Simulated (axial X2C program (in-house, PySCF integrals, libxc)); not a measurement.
**Photoelectron levels of McH by EOM-IP-CCSD**

Calculated with an in-house all-electron X2C program for linear molecules (integrals from PySCF): two-component X2C with atomic mean-field Coulomb and Gaunt terms, Gaussian nuclei, basis Mc dyall-cv3z, H dyall-v3z with contracted cores.

R = 2.073 Å (near the PBE0 minimum at charge 0 of the determinant lowest at the starting distance; the state shown can have its own minimum elsewhere).

Vertical ionisation energies of McH to the states of McH⁺:

| Ω of McH⁺ | vertical IE (eV) | above lowest (cm⁻¹) | ionised spinor | one-hole weight |
| --- | --- | --- | --- | --- |
| 1/2 | 7.662 | 0 | 50% H sσ, 27% Mc pπ, 16% Mc pσ | 0.92 |
| 1/2 | 12.235 | 36877 | 62% Mc pπ, 29% Mc pσ, 8% H sσ | 0.93 |

This point took 10 s on 1 thread of AMD EPYC 7B13 (Zen 3), on a shared host.

Reference electrons by ω block (each with its −ω partner): 1/2: 31, 3/2: 17, 5/2: 8, 7/2: 2. 16 electrons of McH correlated (inner shells frozen), 94 natural virtual spinors (a truncated set); levels can be off by some tenths of an eV. Roots sought by Ω: (1/2: 4, 3/2: 3, 5/2: 1); rows need 60 % one-particle weight and stop where some Ω has no more roots. Missing are any skipped roots, higher Ω and states of a further excitation; these come out far too high here and may in truth be low or lowest. T1 of the reference 0.011 (Lee–Taylor). Number of frozen shells: Mc 6 s, 5 p, 3 d, 2 f; H none.
